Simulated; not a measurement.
```yaml
crystal:
  periodic: [false, false, false]
  atoms:
    - {symbol: Cd, position_ang: [-0.275918, -1.457390, -1.060331]}
    - {symbol: Cd, position_ang: [-0.911667, 1.394286, -0.741391]}
    - {symbol: O, position_ang: [0.738153, -0.615892, 0.828511]}
    - {symbol: O, position_ang: [0.449431, 0.678996, 0.973221]}
basis:
  gaussian: {orbitals: def2-TZVP, initial_orbitals: start.molden}
hamiltonian: {xc: pbe}
correlation: {method: rpa}
scf: {omitted_lower_state_checks: [starts]}
```

The file start.molden holds the orbitals of an earlier run on this structure, at another level or in another basis.

```sh
$ dft run in.yaml --threads 4 --pin off --events-out ev --progress --plain --max-ram 3916MiB
```

It prints (some lines left out):

```
Functional definition: PBE
1169 factors; integrals over basis functions are off by at most 7.7e-4 eV
mean field evaluation 1: about -13219.4279 eV, gradient 8.8e0 eV
mean field evaluation 2: about -13219.5656 eV, gradient 1.6e-1 eV
mean field evaluation 4: about -13219.5602 eV, gradient 6.1e-4 eV
mean field evaluation 8: about -13219.5602 eV, gradient 1.1e-6 eV
mean field -13219.56016922 eV, -485.8098756790 hartree, gradient 1.2e-6 eV, S^2 0.000000; 0 other end points of the search recorded, 0 dependent functions left out; unrestricted orbitals would lower it
mean field evaluation 16: about -13152.8513 eV, gradient 3.1e0 eV
2 core orbitals not correlated: weight in the atoms' cores, before any rotation towards them, 1.000 or more for the frozen orbitals, at most 0.000 for the correlated occupied ones
reference -13150.07400495 eV, -483.2563062416 hartree; 26, 26 occupied and 114, 114 virtual orbitals, 1169 factors
Error: the energy between an occupied orbital and the lowest state that it is excited into in its spin channel is -0.1393 eV and must be positive: a state without a gap has no random-phase energy
```

Task: Can the result of this run be used?

Result: No. The run stopped with an error. The reference has no gap: an occupied orbital lies above an empty one, and the correlation energy can't be formed.

Time and hardware: the calculation behind this (4 atoms in its input) lasted 3.9 s of wall time on 4 threads of Arm Neoverse V1. The host was shared, so the time is rough. The program was a development build.
